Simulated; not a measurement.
Reactions of C2H7ClOSi (`CC(O)([SiH3])Cl`).

Calculated with an electronic-structure code (gas phase, PBE0-D4/def2-TZVP geometries, no zero-point term in ΔE). CBS: MP2 limit from def2 TZ/QZ plus the TZ coupled-cluster correction, frozen cores. This one scheme is used for every species. Triplets are unrestricted, without spin–orbit coupling. One conformer a species, not always the lowest.

(1) Order these by ΔE at CCSD(T)/CBS, lowest first. (An estimate is asked.)
A. `CC(O)([SiH3])Cl` + `C=C(S)Cl` → `C=C(Cl)S[SiH3]` + `CC(O)Cl`
B. `CC(O)([SiH3])Cl` + `OB(Cl)O[SiH3]` → `[SiH3]OB(Cl)O[SiH3]` + `CC(O)Cl`
C. `CC(O)([SiH3])Cl` + H₂ → `CC([SiH3])Cl` + H₂O
D. `CC(O)([SiH3])Cl` → `[CH2]` (triplet) + `OC([SiH3])Cl`
E. `CC(O)([SiH3])Cl` → `C[Si](C)(O)Cl`
F. `CC(O)([SiH3])Cl` + H₂ → `OC([SiH3])Cl` + CH₄
G. `CC(O)([SiH3])Cl` → `OC[SiH2]CCl`

Largest T1 diagnostic: 0.012, for `[SiH3]OB(Cl)O[SiH3]`.

Answers

(1) E (-96.5 kcal/mol), B (-26.2 kcal/mol), C (-22.2 kcal/mol), A (-18.0 kcal/mol), F (-11.7 kcal/mol), G (+1.7 kcal/mol), D (+108.5 kcal/mol).

Wall-clock times of runs on species here: PBE0-D4/def2-TZVP vibrational analysis (13 runs), 0.15 s to 5 min each. They ran on 2 to 4 threads of various AMD EPYC, Arm Neoverse and Intel Xeon processors (where recorded). Some shared hosts; development build.
